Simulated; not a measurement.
The same path of CH₆FNOSi (11 atoms, charge 0, multiplicity 1) was run twice with different band settings. Lost on the way: Si5–H11. Made: O4–H11.

These are results of RKS B3LYP-D4/def2-mTZVP, not measurements.

Relaxed end points:

```xyz
11
Properties=species:S:1:pos:R:3
N -0.131 -1.360 1.556
C 0.301 -0.721 0.383
F -0.159 -1.395 -0.806
O -0.196 0.559 0.346
Si -0.068 1.578 -0.976
H -1.140 -1.294 1.649
H 0.155 -2.333 1.573
H 1.388 -0.758 0.293
H -1.071 1.261 -2.015
H -0.309 2.931 -0.436
H 1.297 1.475 -1.548
```

```xyz
11
Properties=species:S:1:pos:R:3
N -0.023 -1.126 1.477
C 0.269 -0.813 0.136
F -0.227 -1.728 -0.775
O -0.385 0.409 -0.207
Si 0.457 1.623 -1.719
H -0.972 -1.477 1.577
H 0.629 -1.801 1.860
H 1.340 -0.726 -0.042
H -0.950 1.905 -2.219
H 0.401 2.737 -0.670
H -0.474 0.939 0.601
```

Common settings: movable images 5; climbing image yes; optimiser quadratic models (default); start path through a guess of the saddle point; force threshold 0.05 eV/Å; iteration limit 60; end points relaxed.

| run | spring |
| --- | --- |
| 1 | 5.0 eV/Å² |
| 2 | 50.0 eV/Å² |

Question: What does each run give, and how far can it be trusted?

Answer: Run 1: converged after 17 iterations, highest image 3.504 eV above the first end. Neighbouring images differ by up to 3.4 eV, so the band resolves the path poorly. A vibrational analysis at the climbing image gives one clearly imaginary mode, 1570i cm⁻¹: a first-order saddle point.
Run 2: converged after 22 iterations, highest image 3.504 eV above the first end. Neighbouring images differ by up to 3.4 eV, so the band resolves the path poorly. Another band between the same ends (5 images) ends at a top of the same energy, where a vibrational analysis finds 1 clearly imaginary mode.
The orbitals stay closed-shell, which can raise the energy where a bond breaks towards radicals; this wasn't checked here.

Wall time of the runs: B3LYP-D4/def2-mTZVP relaxation (2 runs, 11 atoms), 19 to 28 s each; B3LYP-D4/def2-mTZVP vibrational analysis, 63 s; B3LYP-D4/def2-mTZVP path search (2 runs, 11 atoms), 2 to 2.5 min each. They ran on 2 threads of AMD EPYC 9B45 (Zen 5). Launch command: `dft run input.yaml --threads 2 --pin off --max-ram 3072MiB --backend cpu --events-out ev --progress --plain --runs-dir out`. Each time covers all that its run computed. The hosts were shared, and the program was a development build.
